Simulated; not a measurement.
Reactions of C3H11BSi (`CBC[SiH2]C`).

Program: an electronic-structure code. Geometries: PBE0-D4/def2-TZVP. ΔE: electronic, gas phase. CBS: MP2 limit from def2 TZ/QZ plus the TZ coupled-cluster correction, frozen cores. This one scheme is used for every species. For Se outer-core shells are correlated without core-valence functions, which leaves a few kJ/mol of doubt a bond. Scalar relativity is left out up to krypton. Each species was taken in one conformer, which may not be the lowest. Close contacts that the SMILES don't draw, and that count in the energies: Se···B 2.35 Å in `CBC[SeH]`.

```
                                                             reaction  CCSD(T)/CBS(def2) (kJ/mol)
                `CBC[SiH2]C` + dimethylamine → `CBN(C)C` + `C[SiH2]C`                        -130
                        `CBC[SiH2]C` + `BNC` → `BN(C)[SiH2]C` + `CBC`                         -26
`CBC[SiH2]C` + `F[Si](F)(F)[SeH]` → `C[SiH2][Si](F)(F)F` + `CBC[SeH]`                         100
                `CBC[SiH2]C` + `O[SiH2]F` → `CBO[SiH2]F` + `C[SiH2]C`                        -116
                            `CBC[SiH2]C` + `SS` → `C[SiH2]CSS` + `BC`                           ?
                    `CBC[SiH2]C` + `OB(O)S` → `C[SiH2]SB(O)O` + `CBC`                           ?
                  `CBC[SiH2]C` + `CC(O)=S` → `CBCC(O)=S` + `C[SiH2]C`                          36
                              `CBC[SiH2]C` + BH₃ → `B[SiH2]C` + `CBC`                          36
                                        `CBC[SiH2]C` → `B[Si](C)(C)C`                          60
                         `CBC[SiH2]C` + H₂Se → `CBC[SeH]` + `C[SiH3]`                           ?
```

Task: Fill in the missing values. (Best estimate.)

Result: the program gave: `CBC[SiH2]C` + `SS` → `C[SiH2]CSS` + `BC`: +65.9 kJ/mol; `CBC[SiH2]C` + `OB(O)S` → `C[SiH2]SB(O)O` + `CBC`: -56.0 kJ/mol; `CBC[SiH2]C` + H₂Se → `CBC[SeH]` + `C[SiH3]`: +37.4 kJ/mol.

Largest T1 diagnostic: 0.017, for `CC(O)=S`.

Wall-clock times of runs on species here (3 to 16 atoms): PBE0-D4/def2-TZVP relaxation (24 runs), 2 s to 2.3 min each on 2 to 4 threads, plus one NVIDIA H100 GPU for 2 of the runs; PBE0-D4/def2-TZVP vibrational analysis (19 runs), 3.5 s to 4.8 min each on 2 to 4 threads, plus one NVIDIA H100 GPU for one of the runs. They ran on various AMD EPYC and Arm Neoverse processors (where recorded). Some hosts and some GPUs were shared with other jobs. The program was a development build.
